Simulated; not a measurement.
Species: the tungsten ion W56+. Configuration: [Ne] 3s2 3p5 4p1 (not the ground configuration).

All-electron calculation, scalar-relativistic Kohn-Sham, BLYP, spin-polarised, spherical densities, point nucleus; open shells are filled with parallel spins first (spin-orbit coupling, left out, can overturn this in heavy ions). Program: a radial shooting solver on a logarithmic mesh with Libxc functionals.

Energy parts (eV):
total: -349346.37
kinetic: 393027.65
electron-nucleus: -776726.22
Hartree: 39102.48
exchange-correlation: -4750.28

Orbitals (lengths in bohr, moments of r in powers of bohr; <r^-3> diverges for s and p1/2; r(max) is where P^2 peaks):
orbital  occ.  eigenvalue (eV)      <r>  <r^-3>   r(max)
1s up       1        -73685.63  0.01834       -  0.01145
1s down     1        -73680.60  0.01834       -  0.01145
2s up       1        -16055.12  0.07686       -  0.06539
2s down     1        -16051.65  0.07685       -  0.06539
2p up       3        -14574.94  0.06867   20120  0.05360
2p down     3        -14570.03  0.06867   20120  0.05361
3s up       1        -6265.722   0.1873       -   0.1771
3s down     1        -6254.120   0.1873       -   0.1771
3p up       3        -5826.633   0.1844    5384   0.1734
3p down     2        -5814.793   0.1844    5382   0.1734
4p up       1        -3101.113   0.3562    2083   0.3595
4p down     0        -3088.453   0.3569    2080   0.3595

The highest occupied level is 4p up at -3101.1 eV. The density falls to 0.001 e/bohr^3 at r = 0.81 bohr. Spin moment in Bohr magnetons: 2.

Run time: the calculation behind this took 0.12 s on one thread (processor not recorded).
